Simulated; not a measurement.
`[CH3][AlH][SiH2]Cl` + `[AlH2][CH2][SiH3]` → `[SiH3][CH2][AlH][SiH2]Cl` + `[CH3][AlH2]`  (redistribution)

Gas-phase electronic energies from the program, PBE0-D4/def2-TZVP geometries. CCSD(T)/CBS adds triple-zeta CCSD(T) − MP2 to the extrapolated MP2 energy (def2 sets, frozen cores). This one scheme is used for every species. DFT in def2-TZVPP. B3LYP here is the variant with VWN-RPA as its local correlation; programs differ in this. One conformer a species, not always the lowest. Close contacts that the SMILES don't draw, and that count in the energies: Cl···Al 2.50 Å in `[SiH3][CH2][AlH][SiH2]Cl`.

**Question.** Is it downhill or uphill in electronic energy at CCSD(T)/CBS, and by how much? (Best estimate.)

**Answer.** The program gave: Nearly level: ΔE = +0.6 kcal/mol.

**Question.** What do these levels give: PBE-D4, ωB97M-V, r2SCAN, PBE0, B3LYP, HF/def2-TZVPP, SCS-MP2/def2-TZVPP, CCSD/def2-TZVPP, HF/def2-QZVPP, MP2/def2-QZVPP, HF/CBS(def2), CCSD/CBS(def2)? (An estimate is asked.)

**Answer.** The program gave: PBE-D4 -1.0, ωB97M-V -1.1, r2SCAN -0.1, PBE0 1.2, B3LYP 3.0, HF/def2-TZVPP 6.5, SCS-MP2/def2-TZVPP 1.2, CCSD/def2-TZVPP 1.6, HF/def2-QZVPP 6.7, MP2/def2-QZVPP 0.1, HF/CBS(def2) 6.7, CCSD/CBS(def2) 1.7 kcal/mol.

Largest T1 diagnostic among the species: 0.011.

In def2-TZVPP, CCSD(T) changes the Hartree–Fock value by −6.0 kcal/mol (the triples alone add −1.1 kcal/mol) and MP2 changes it by −6.5 kcal/mol. The D4 term adds −2.3 kcal/mol with B3LYP and −1.3 kcal/mol with PBE0; it sums over pairs of atoms, weighted by their polarisabilities, and B3LYP, whose exchange is more repulsive, gets the larger term.

Wall-clock times of runs on species here (7 to 13 atoms): PBE-D4/def2-TZVPP single point (4 runs), 1.3 to 7 s each on 2 to 4 threads; wB97M-V/def2-TZVPP single point (4 runs), 3.9 to 30 s each on 2 to 4 threads; PBE0-D4/def2-TZVP relaxation (4 runs), 4.3 s to 7.7 min each on 2 to 4 threads; CCSD(T)/def2-QZVPP single point, 6.2 min on 2 threads. They ran on various AMD EPYC, Arm Neoverse and Intel Xeon processors (where recorded). Some hosts were shared, and the program was a development build.
